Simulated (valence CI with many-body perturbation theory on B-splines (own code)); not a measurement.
The numbers below are computed, except where a source is named.
# Bk LIX: what the settings do

Level of theory: relativistic CI+MBPT: three valence electrons over a frozen Dirac-Fock core [Kr], radial functions for each j: 6 s, 6 p, 5 d, 5 f, 1 g, with the one-electron correlation potential Σ1 (screened to all orders), the two-electron term Σ2, the three-electron term Σ3, Breit, model QED; selected single and double excitations, second order for the rest, scaled by the run's own slope (own B-spline code, finite nucleus).

No measured spectrum was set against this ion. As an estimate, large intervals hold to a few tenths of a per cent, small ones and those within an open d or f shell to about a per cent. The list stops below the first excitations out of the core. Only levels of the ground parity were solved; by the run's estimate the other parity begins above the list, which can be wrong where configurations are misplaced.

The reference run has the lowest level (4d3/2^3) J=3/2 and an ionisation energy of 3711.44 eV. Its largest variational space holds 2377 state functions.

Levels are named by their leading jj configuration (3d3/2^4 stands for four electrons in 3d with j = 3/2), which in mixed levels can hold well under half, so a name can repeat and another be missing. Letters in brackets count levels of one name in rising energy.

Changed runs:
A. scale of Σ1 1 → 0; scale of Σ2 1 → 0; three-electron term on → off
B. QED terms on → off
C. orbitals per symmetry with explicit Σ2 and valence Breit (the others get mean screening factors) 5 → 7
D. box radius (bohr) 2.531 → 0.23 (bad on purpose)

Excitation energies of the reference run in cm⁻¹, and shifts in cm⁻¹:

| Level | Reference | A | B | C |
| --- | --- | --- | --- | --- |
| (4d3/2^2 4d5/2) J=5/2 [a] | 583337 | -2693 | -1465 | +2.8 |
| (4d3/2^2 4d5/2) J=3/2 | 608305 | -2315 | -1458 | +2.4 |
| (4d3/2^2 4d5/2) J=9/2 | 631917 | +604 | -1463 | +0.8 |
| (4d3/2^2 4d5/2) J=7/2 | 633963 | +19 | -1471 | +1.0 |
| (4d3/2^2 4d5/2) J=1/2 | 634595 | -1793 | -1461 | +1.4 |
| (4d3/2^2 4d5/2) J=5/2 [b] | 745988 | +974 | -1480 | -3.2 |
| (4d3/2 4d5/2^2) J=7/2 [a] | 1207000 | -5068 | -2927 | +2.7 |
| (4d3/2 4d5/2^2) J=9/2 | 1232490 | -3594 | -2935 | +2.0 |
| (4d3/2 4d5/2^2) J=3/2 [a] | 1251480 | -5264 | -2929 | +0.8 |
| (4d3/2 4d5/2^2) J=1/2 | 1266040 | -5048 | -2931 | +0.6 |
| (4d3/2 4d5/2^2) J=5/2 [a] | 1266860 | -2769 | -2921 | +1.5 |
| (4d3/2 4d5/2^2) J=11/2 | 1276220 | -893 | -2933 | +0.4 |
| Ionisation energy (eV) | 3711.44 | -5.12 | -0.23 | +0.00058 |

Run D: It gave no result. The program said: "index 1 is out of bounds for axis 1 with size 1".

Time and hardware: 3 timed runs behind this (1 unconverged or failed) lasted 0.2 to 15 s of wall time each, on one thread of AMD EPYC 9R45 (Zen 5). The hosts were shared with other jobs, which can slow a run.
